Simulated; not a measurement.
Several starts with the same atoms were relaxed. C2H4S2, drawn as C=CSS. Multiplicity 1 throughout.

Atoms are numbered as in this geometry, which each start damages in one way:

```xyz
8

C     -1.4218    -0.2357    -0.0427
C     -0.1952    -0.4522     0.4312
S      0.8002     0.9058     1.0462
S      1.7103     1.2185    -0.8532
H     -1.8367     0.7669    -0.0694
H     -2.0177    -1.0652    -0.4090
H      0.2069    -1.4599     0.4556
H      2.7541     0.3217    -0.5587
```
Charge 0, spin multiplicity 1.

The numbers are results of B3LYP (VWN5)-D3(BJ)/def2-TZVP, restricted, not measurements.

```csv
,start,first stationary point,final structure,point group,ΔE (kcal/mol)
A,positions of C1 and S4 exchanged,minimum of the loosely bound pieces,"complex of C2H2S + H2S (closest contact S···H 2.5 Å), C1=CS1.S",C1,61.3
B,"every atom displaced at random, sigma 0.45 A",minimum,CC(=S)S,Cs,0.0
C,all coordinates scaled by 1.20,minimum,same bonds,C1,7.5
D,H7 moved onto S4,minimum,"lost C–H; formed S–H (bonds: 1 C–C, 2 C–H, 1 C–S, 2 H–S, 1 S–S)",C1,63.1
E,all coordinates scaled by 1.40,minimum,same bonds,C1,7.5
F,bond C2-H7 stretched by 1.4 A,minimum,same bonds,C1,7.5
```

ΔE is the electronic energy of the final structure above the lowest one found. Bonds are judged by distance (1.2 times the sum of covalent radii, 1.32 for bridging hydrogen, 1.5 where pieces are held stiffly; atoms across a flat four-ring of two O, N, S or halogen bridges, and doubly bridged s-block atoms, are not joined). An optimiser finds the nearest stationary point, so a lower structure may exist.
A: Distances between the pieces and their soft modes are only loosely converged.
